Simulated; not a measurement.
Relaxation of C2H6OSi2 (intended: SMILES C1=C[SiH2][SiH2]O1; unrefined distance-geometry conformer 2). Method: PBE0/def2-TZVP, restricted.

Input:
```yaml
crystal:
  periodic: [false, false, false]
  atoms:
    - { symbol: C, position_ang: [0.1161, -1.0373, 1.1149] }
    - { symbol: C, position_ang: [1.1323, -0.281, 0.7532] }
    - { symbol: Si, position_ang: [0.5803, 1.0791, -0.3712] }
    - { symbol: Si, position_ang: [-1.2461, -0.1486, -0.914] }
    - { symbol: O, position_ang: [-0.6231, -1.4752, 0.0323] }
    - { symbol: H, position_ang: [-0.075, -1.2641, 2.1851] }
    - { symbol: H, position_ang: [2.1826, -0.4148, 1.0634] }
    - { symbol: H, position_ang: [0.2386, 2.296, 0.3088] }
    - { symbol: H, position_ang: [1.4581, 1.2347, -1.5196] }
    - { symbol: H, position_ang: [-2.4466, 0.4307, -0.3256] }
    - { symbol: H, position_ang: [-1.3172, -0.4194, -2.3274] }
basis:
  gaussian: { orbitals: def2-TZVP }
hamiltonian:
  xc: pbe0
magnetization:
  spin_polarized: false
relax:
  f_tol: 0.004
  max_steps: 150
  escape_saddle: false
```

Output:

```
[...]
[...]
integrals: 0.13 GiB planned
1311 factors; their error is unknown
mean field: 1.24 GiB planned
mean field evaluation 1: about -19955.4415 eV, gradient 5.9e1 eV
mean field evaluation 2: about -19943.7676 eV, gradient 8.8e1 eV
mean field evaluation 4: about -19962.7377 eV, gradient 6.5e0 eV
mean field evaluation 8: about -19962.8184 eV, gradient 2.0e-1 eV
mean field evaluation 16: about -19962.8876 eV, gradient 2.9e-4 eV
mean field -19962.88759339 eV, -733.6225877258 hartree, gradient 3.9e-5 eV, S^2 0.000000; 0 other end points of the search recorded, 0 dependent functions left out
the calculation of the forces begins
reference -19962.88762854 eV, -733.6225890177 hartree; 27, 27 occupied and 176, 176 virtual orbitals, 1311 factors
relax step   1: F+E_penalty+E_count = -19962.88759339 eV  Δ(F+E_penalty+E_count) = +0.000e0 eV  max|allowed force component| = 2.728e0 eV/Å  Δτ_max = 0.0000 Å  (29 SCF iters, accepted)
these checks for a lower state are left out or cut short: starts, cluster_reference, orbital_swaps, neighbouring_geometries, increment
integrals: 0.13 GiB planned
1311 factors; their error is unknown
mean field: 1.23 GiB planned
mean field -19963.92023831 eV, -733.6605367268 hartree, gradient 2.2e-5 eV, S^2 0.000000; 0 other end points of the search recorded, 0 dependent functions left out
the calculation of the forces begins
reference -19963.92027327 eV, -733.6605380113 hartree; 27, 27 occupied and 176, 176 virtual orbitals, 1311 factors
relax step   2: F+E_penalty+E_count = -19963.92023831 eV  Δ(F+E_penalty+E_count) = -1.033e0 eV  max|allowed force component| = 1.249e0 eV/Å  Δτ_max = 0.1926 Å  (37 SCF iters, accepted)
these checks for a lower state are left out or cut short: starts, cluster_reference, orbital_swaps, neighbouring_geometries, increment
integrals: 0.13 GiB planned
1311 factors; their error is unknown
mean field: 1.23 GiB planned
mean field evaluation 32: about -19964.4587 eV, gradient 1.6e-5 eV
mean field -19964.45868074 eV, -733.6803241210 hartree, gradient 1.6e-5 eV, S^2 0.000000; 0 other end points of the search recorded, 0 dependent functions left out
the calculation of the forces begins
reference -19964.45871549 eV, -733.6803253981 hartree; 27, 27 occupied and 176, 176 virtual orbitals, 1311 factors
relax step   3: F+E_penalty+E_count = -19964.45868074 eV  Δ(F+E_penalty+E_count) = -5.384e-1 eV  max|allowed force component| = 1.070e0 eV/Å  Δτ_max = 0.1991 Å  (30 SCF iters, accepted)
these checks for a lower state are left out or cut short: starts, cluster_reference, orbital_swaps, neighbouring_geometries, increment
integrals: 0.13 GiB planned
1311 factors; their error is unknown
mean field: 1.23 GiB planned
mean field -19964.74377576 eV, -733.6908011696 hartree, gradient 1.1e-5 eV, S^2 0.000000; 0 other end points of the search recorded, 0 dependent functions left out
the calculation of the forces begins
reference -19964.74381066 eV, -733.6908024524 hartree; 27, 27 occupied and 176, 176 virtual orbitals, 1311 factors
relax step   4: F+E_penalty+E_count = -19964.74377576 eV  Δ(F+E_penalty+E_count) = -2.851e-1 eV  max|allowed force component| = 8.801e-1 eV/Å  Δτ_max = 0.1970 Å  (30 SCF iters, accepted)
these checks for a lower state are left out or cut short: starts, cluster_reference, orbital_swaps, neighbouring_geometries, increment
integrals: 0.13 GiB planned
1311 factors; their error is unknown
mean field: 1.23 GiB planned
mean field -19964.89115371 eV, -733.6962172096 hartree, gradient 2.2e-5 eV, S^2 0.000000; 0 other end points of the search recorded, 0 dependent functions left out
the calculation of the forces begins
reference -19964.89118871 eV, -733.6962184960 hartree; 27, 27 occupied and 176, 176 virtual orbitals, 1311 factors
relax step   5: F+E_penalty+E_count = -19964.89115371 eV  Δ(F+E_penalty+E_count) = -1.474e-1 eV  max|allowed force component| = 3.411e-1 eV/Å  Δτ_max = 0.2000 Å  (30 SCF iters, accepted)
these checks for a lower state are left out or cut short: starts, cluster_reference, orbital_swaps, neighbouring_geometries, increment
integrals: 0.13 GiB planned
1311 factors; their error is unknown
mean field: 1.23 GiB planned
mean field -19964.93848970 eV, -733.6979567750 hartree, gradient 9.9e-6 eV, S^2 0.000000; 0 other end points of the search recorded, 0 dependent functions left out
the calculation of the forces begins
reference -19964.93852472 eV, -733.6979580622 hartree; 27, 27 occupied and 176, 176 virtual orbitals, 1311 factors
relax step   6: F+E_penalty+E_count = -19964.93848970 eV  Δ(F+E_penalty+E_count) = -4.734e-2 eV  max|allowed force component| = 6.959e-2 eV/Å  Δτ_max = 0.1864 Å  (30 SCF iters, accepted)
these checks for a lower state are left out or cut short: starts, cluster_reference, orbital_swaps, neighbouring_geometries, increment
integrals: 0.13 GiB planned
1311 factors; their error is unknown
mean field: 1.23 GiB planned
mean field -19964.93938282 eV, -733.6979895967 hartree, gradient 1.9e-5 eV, S^2 0.000000; 0 other end points of the search recorded, 0 dependent functions left out
the calculation of the forces begins
reference -19964.93941783 eV, -733.6979908833 hartree; 27, 27 occupied and 176, 176 virtual orbitals, 1311 factors
relax step   7: F+E_penalty+E_count = -19964.93938282 eV  Δ(F+E_penalty+E_count) = -8.931e-4 eV  max|allowed force component| = 2.434e-2 eV/Å  Δτ_max = 0.0163 Å  (31 SCF iters, accepted)
these checks for a lower state are left out or cut short: starts, cluster_reference, orbital_swaps, neighbouring_geometries, increment
integrals: 0.13 GiB planned
1311 factors; their error is unknown
mean field: 1.23 GiB planned
mean field evaluation 64: about -19964.9393 eV, gradient 3.6e-1 eV
mean field -19964.93948783 eV, -733.6979934557 hartree, gradient 1.9e-5 eV, S^2 0.000000; 0 other end points of the search recorded, 0 dependent functions left out
the calculation of the forces begins
reference -19964.93952282 eV, -733.6979947416 hartree; 27, 27 occupied and 176, 176 virtual orbitals, 1311 factors
relax step   8: F+E_penalty+E_count = -19964.93948783 eV  Δ(F+E_penalty+E_count) = -1.050e-4 eV  max|allowed force component| = 8.956e-3 eV/Å  Δτ_max = 0.0072 Å  (32 SCF iters, accepted)
these checks for a lower state are left out or cut short: starts, cluster_reference, orbital_swaps, neighbouring_geometries, increment
integrals: 0.13 GiB planned
1311 factors; their error is unknown
mean field: 1.23 GiB planned
mean field -19964.93950086 eV, -733.6979939346 hartree, gradient 1.9e-5 eV, S^2 0.000000; 0 other end points of the search recorded, 0 dependent functions left out
the calculation of the forces begins
reference -19964.93953585 eV, -733.6979952203 hartree; 27, 27 occupied and 176, 176 virtual orbitals, 1311 factors
relax step   9: F+E_penalty+E_count = -19964.93950086 eV  Δ(F+E_penalty+E_count) = -1.303e-5 eV  max|allowed force component| = 2.816e-3 eV/Å  Δτ_max = 0.0032 Å  (33 SCF iters, accepted)
integrals: 0.13 GiB planned
1311 factors; their error is unknown
mean field: 1.23 GiB planned
mean field evaluation 96: about -19964.9395 eV, gradient 4.9e-4 eV
mean field -19964.93950086 eV, -733.6979939346 hartree, gradient 1.9e-5 eV, S^2 0.000000; 1 other end points of the search recorded, 0 dependent functions left out
the calculation of the forces begins
reference -19964.93953585 eV, -733.6979952203 hartree; 27, 27 occupied and 176, 176 virtual orbitals, 1311 factors
Total energy: -19964.93953585 eV, -733.6979952203 hartree
Atom 0 at     0.192235    -1.132158     1.002820 Å, force    -0.000478    -0.000959    -0.000238 eV/Å
Atom 1 at     1.077859    -0.136784     0.853412 Å, force     0.002816     0.000046     0.002262 eV/Å
Atom 2 at     0.654763     1.141809    -0.424230 Å, force    -0.000345     0.000911    -0.000892 eV/Å
Atom 3 at    -1.298808    -0.067147    -0.849120 Å, force    -0.000253     0.000227    -0.000727 eV/Å
Atom 4 at    -0.957167    -1.261963     0.303492 Å, force    -0.001244    -0.000667     0.000529 eV/Å
Atom 5 at     0.320812    -1.943558     1.715697 Å, force     0.000013     0.001406    -0.000756 eV/Å
Atom 6 at     1.961828    -0.152349     1.479990 Å, force    -0.000574    -0.000468    -0.000571 eV/Å
Atom 7 at     0.462539     2.512435     0.122055 Å, force     0.000142     0.000021     0.000325 eV/Å
Atom 8 at     1.623962     1.225347    -1.550174 Å, force    -0.000362    -0.000156    -0.000038 eV/Å
Atom 9 at    -2.599287     0.551676    -0.487151 Å, force    -0.000063    -0.000360    -0.000102 eV/Å
Atom 10 at    -1.438738    -0.737207    -2.166892 Å, force     0.000347    -0.000002     0.000208 eV/Å
Dipole moment:     0.068301     0.043801     0.013897 e Å
```

Vibrations at the relaxed geometry, end of the output:

```
Atom 3 at    -1.298808    -0.067147    -0.849120 Å, force    -0.000174     0.000211    -0.000727 eV/Å
Atom 4 at    -0.957167    -1.261964     0.303492 Å, force    -0.001342    -0.000716     0.000560 eV/Å
Atom 5 at     0.320812    -1.943558     1.715697 Å, force     0.000002     0.001412    -0.000764 eV/Å
Atom 6 at     1.961828    -0.152349     1.479990 Å, force    -0.000570    -0.000494    -0.000570 eV/Å
Atom 7 at     0.462539     2.512435     0.122055 Å, force     0.000136     0.000018     0.000334 eV/Å
Atom 8 at     1.623962     1.225347    -1.550175 Å, force    -0.000358    -0.000160    -0.000040 eV/Å
Atom 9 at    -2.599287     0.551676    -0.487151 Å, force    -0.000060    -0.000363    -0.000123 eV/Å
Atom 10 at    -1.438738    -0.737208    -2.166892 Å, force     0.000328     0.000021     0.000201 eV/Å
Dipole moment:     0.068303     0.043803     0.013898 e Å
Vibrations: 111.25 340.55 348.53 364.85 443.20 585.12 639.93 669.35 684.05 697.79 722.60 749.01 766.90 882.49 943.16 960.41 987.14 1060.78 1256.87 1367.26 1617.73 2212.63 2213.31 2229.45 2234.22 3165.31 3208.07 cm⁻¹, zero-point energy 1.950393 eV
```

Outcome: the intended bonds are there; minimum. Bonds are judged by distance (1.2 times the sum of covalent radii, 1.32 for bridging hydrogen, 1.5 where pieces are held stiffly; atoms across a flat four-ring of two O, N, S or halogen bridges, and doubly bridged s-block atoms, are not joined).
